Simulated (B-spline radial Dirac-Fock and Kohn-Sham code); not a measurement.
**The Pa atom: differential elastic cross section for electrons at 108 keV**

The computed values come from an atomic code on a B-spline grid: relativistic (Dirac) partial waves in the static field of the Dirac-Fock atom with Furness-McCarthy exchange, without polarisation or absorption potentials.

Input of the calculation (task.json; shells as n, l, electrons):

```json
{"items": [{
  "Z": 91,
  "q": 0,
  "cfg": [[1, 0, 2], [2, 0, 2], [2, 1, 6], [3, 0, 2], [3, 1, 6], [3, 2, 10], [4, 0, 2], [4, 1, 6], [4, 2, 10], [4, 3, 14], [5, 0, 2], [5, 1, 6], [5, 2, 10], [5, 3, 2], [6, 0, 2], [6, 1, 6], [6, 2, 1], [7, 0, 2]],
  "A": 231,
  "rrms": 5.6995,
  "do": "elastic",
  "energies": [[108000.0, 0]],
  "theta": [5, 10, 15, 20, 25, 30, 35, 40, 45, 50, 55, 60, 65, 70, 75, 80, 85, 90, 95, 100, 105, 110, 115, 120, 125, 130, 135, 140, 145, 150, 155, 160, 165, 170, 175]
}]}
```

Launch: `python xray2_run.py task.json out`

```csv
θ (°),dσ/dΩ (Å²/sr),Sherman function
5,0.804,0.000
10,0.0854,0.000
15,0.0217,0.002
20,0.00780,0.008
25,0.00355,0.018
30,0.00188,0.031
35,0.00111,0.042
40,0.000708,0.049
45,0.000485,0.048
50,0.000352,0.037
55,0.000267,0.015
60,0.000210,-0.017
65,0.000170,-0.056
70,0.000141,-0.102
75,0.000119,-0.153
80,0.000102,-0.205
85,8.88e-05,-0.258
90,7.81e-05,-0.309
95,6.94e-05,-0.358
100,6.23e-05,-0.401
105,5.65e-05,-0.438
110,5.16e-05,-0.468
115,4.75e-05,-0.489
120,4.41e-05,-0.501
125,4.12e-05,-0.503
130,3.88e-05,-0.496
135,3.68e-05,-0.479
140,3.51e-05,-0.452
145,3.37e-05,-0.417
150,3.26e-05,-0.373
155,3.17e-05,-0.322
160,3.09e-05,-0.265
165,3.04e-05,-0.204
170,3.00e-05,-0.138
175,2.98e-05,-0.070
```

The total elastic cross section is 0.304 Å², the first transport cross section 0.00166 Å² and the second, weighted with (3/2) sin²θ, 0.00355 Å². The mean deflection is ⟨1 − cos θ⟩ = 0.00546, and 0.098 % of the collisions scatter beyond 90°.
